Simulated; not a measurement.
Effect of the nuclear size on the francium ion Fr2+, [Hg] 6p5. Method: Dirac Kohn-Sham, relativistic LDA (MacDonald-Vosko exchange, VWN5 correlation), spin-unpolarised, spherical densities, finite nucleus; open shells fill j = l - 1/2 first; Fermi nuclear charge, rms radius 5.6951 fm; computed with a radial shooting solver on a logarithmic mesh with Libxc functionals. The rms radius is varied about that value; shifts are against it.

rms radius (fm)  total energy shift (eV)  density at nucleus (e/bohr^3)  1s1/2 shift (meV)  2s1/2 shift (meV)  5p1/2 shift (meV)  6s1/2 shift (meV)  6p1/2 shift (meV)  6p3/2 shift (meV)  7s1/2 (empty) shift (meV)
4.5675                             -79.5                      4.484e+06             -31100              -4960             -0.220              -11.6              0.495               1.20                      -2.24
5.2053                             -35.6                      4.202e+06             -13900              -2220             -0.103              -5.21              0.221              0.536                      -1.00
5.6951                                 0                      4.019e+06              0.000              0.000              0.000              0.000              0.000              0.000                      0.000
6.2077                              39.0                       3.85e+06              15200               2430              0.120               5.70             -0.241             -0.587                       1.10
6.8797                              92.6                      3.658e+06              36200               5780              0.298               13.5             -0.571              -1.39                       2.61

Slopes of the eigenvalues against <r^2> in GHz/fm^2, as finite differences over the two radii next to the reference (eigenvalue slopes, not the field-shift constants of lines): 1s1/2 616000, 2s1/2 98400, 5p1/2 4.72, 6s1/2 231, 6p1/2 -9.78, 6p3/2 -23.7, 7s1/2 (empty) 44.5.

Cost: 5 timed runs behind this took 0.17 to 0.18 s of wall time each (median 0.17 s), on one thread of Arm Neoverse V2. The hosts were shared, so the times are rough.
